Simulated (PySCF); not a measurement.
Species: C₅H₇FNP.
Z-matrix (Å and degrees, GFN2-xTB geometry), rows numbered from 1:
```
C 
C   1  1.5278
N   2  1.4428  1  111.25
C   3  1.3496  2  123.47  1   -87.86
P   4  1.7184  3  115.05  2   175.94
C   5  1.7632  4   86.64  3    -0.50
F   6  1.3467  5  124.38  4   179.73
C   3  1.3544  2  123.32  1    86.84
H   1  1.0865  2  109.99  3  -179.89
H   1  1.0875  2  110.44  3   -59.82
H   1  1.0875  2  110.29  3    60.12
H   2  1.0932  1  109.92  3  -120.13
H   2  1.0933  1  110.02  3   120.36
H   4  1.0756  3  118.81  2    -4.47
H   8  1.0741  3  121.07  2     4.67
```

Theory: TDDFT wB97X-D/def2-SVPD, vertical, gas phase, core orbitals frozen in the response in PySCF 2.14.0, density-fitted response routines.

Frontier orbitals with the atoms that hold most of them (Löwdin shares over 4%, at most four atoms; ? is withheld):

| orbital | ε (eV) | atoms |
| --- | --- | --- |
| LUMO+2 | 2.44 | C6 22%, C8 19%, P5 14%, H15 10% |
| LUMO+1 | 2.05 | C1 18%, C2 16%, H13 9%, C4 8% |
| LUMO | ? | ? |
| HOMO | -8.32 | ? |
| HOMO-1 | -8.64 | C6 28%, C8 18%, N3 17%, F7 13% |
| HOMO-2 | -9.91 | P5 65%, C6 13%, C4 9%, C8 4% |
| HOMO-3 | -11.76 | F7 25%, P5 23%, C4 19%, C6 14% |

Problem. Which atoms hold the LUMO, and with what shares?

Solution. P5 (bonded to 2 C) 33%; C4 (bonded to N, P and H) 27%; N3 (bonded to 3 C) 16%; C6 (bonded to C, F and P) 8%. By element: carbon 34% or more, phosphorus 33%, nitrogen 16%.

Problem. Give the leading atoms of the HOMO.

Solution. P5 (bonded to 2 C) 36%; C4 (bonded to N, P and H) 25%; N3 (bonded to 3 C) 12%; C8 (bonded to C, N and H) 12%. By element: carbon 38% or more, phosphorus 36%, nitrogen 12%.

Problem. What is the LUMO energy, and the HOMO–LUMO gap?

Solution. ε(LUMO) = 1.32 eV; the gap is 9.64 eV (0.3542 hartree).

Problem. How does S1 compare with the orbital gap of 9.64 eV?

Solution. S1 is at 5.58 eV (f = 0.056), 4.06 eV below the gap, made of HOMO→LUMO (49%), HOMO-1→LUMO (39%). 

Next come S2 at 5.63 eV (f 0.116), HOMO-1→LUMO (44%), HOMO→LUMO (40%); S3 at 6.18 eV (f 0.0023), HOMO→LUMO+3 (49%), HOMO→LUMO+1 (29%); S4 at 6.43 eV (f 0.0071), HOMO-2→LUMO (87%); S5 at 6.59 eV (f 0.149), HOMO→LUMO+2 (63%), HOMO-1→LUMO (10%).

Löwdin shares depend on the basis, the more so with diffuse functions.

The run took 44 s (with the writing of density and orbital grids) on one thread, Intel Xeon 6975P-C (x86_64), shared host, and the process peaked at 0.92 GiB of memory.

One conformer stands for the species.
